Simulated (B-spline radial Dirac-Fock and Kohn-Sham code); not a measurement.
Photoelectron lines of Cl³⁺ at 538 eV

System: the Cl³⁺ ion, [Ne] 3s2 3p2.

The run's input, task.json:

```json
{"items": [{
  "Z": 17,
  "q": 3,
  "cfg": [[1, 0, 2], [2, 0, 2], [2, 1, 6], [3, 0, 2], [3, 1, 2]],
  "A": 35,
  "rrms": 3.3654,
  "do": ["binding", "quiet", "photo"],
  "hv": [32.3, 91.9, 272.0, 341.0, 526.0, 538.0, 561.0, 695.0, 925.0, 1080.0, 1140.0, 1550.0, 3980.0, 13200.0, 15700.0, 16500.0, 18400.0, 28900.0, 31700.0, 58600.0, 59300.0, 68800.0, 70900.0, 106000.0]
}]}
```

Launch: `python xray_run.py task.json out`

Model: the independent-particle Dirac-Slater model, thresholds from Dirac-Fock. Program: a radial finite-basis atomic code. The asymmetry parameter β is from the dipole term alone. Kinetic energies are from the vacuum level. Open shells are spread statistically over j, without multiplet splitting.

The last column is dσ/dΩ = σ/(4π) · [1 + β P₂(cos θ)] at θ = 0° from the polarisation vector of linearly polarised light.

```
  subshell  electrons  binding (eV)  kinetic (eV)  σ (kb)     β  dσ/dΩ (kb/sr)
   L1 (2s)          2         329.5         208.5     166  2.00           39.5
L2 (2p1/2)          2         258.6         279.4     200  1.48           39.4
L3 (2p3/2)          4         257.0         281.0     394  1.48           77.9
   M1 (3s)          2         65.14         472.9    23.2  2.00           5.54
M2 (3p1/2)       0.67         51.56         486.4    6.03  1.52           1.21
M3 (3p3/2)       1.33         51.38         486.6    11.9  1.52           2.39
```

Branching ratios of the spin-orbit partners (statistical value in brackets): 2p 1.97 (2.00), 3p 1.98 (2.00).

Run: 2.7 s of CPU time on 1 thread of Neoverse-V1 (shared host), peak memory 0.31 GiB.

Values without a named source are computed, but for edge energies of neutral atoms, which are taken from tables.
